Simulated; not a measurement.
ClSe, doublet, at a GFN2-xTB geometry (the spin is typed, not shown lowest).

Input for the program:
Input:
```yaml
crystal:
  periodic: [false, false, false]
  atoms:
    - {symbol: Se, position_ang: [-0.00000000, -0.00000000, -0.70350273]}
    - {symbol: Cl, position_ang: [0.00000000, 0.00000000, 1.40700545]}
basis:
  gaussian:
    orbitals: def2-SVP
hamiltonian:
  xc: b3lyp
magnetization: {spin_polarized: true, initial_magnetization: 1}
scf: {lower_state_search: standard}
```

Q: Predict the <S^2> from B3LYP/def2-SVP.

A: 0.752

Q: What total energy does B3LYP/def2-SVP give?

A: -2861.3322 Eh

Q: Give the number of basis functions at the level B3LYP/def2-SVP.

A: 50
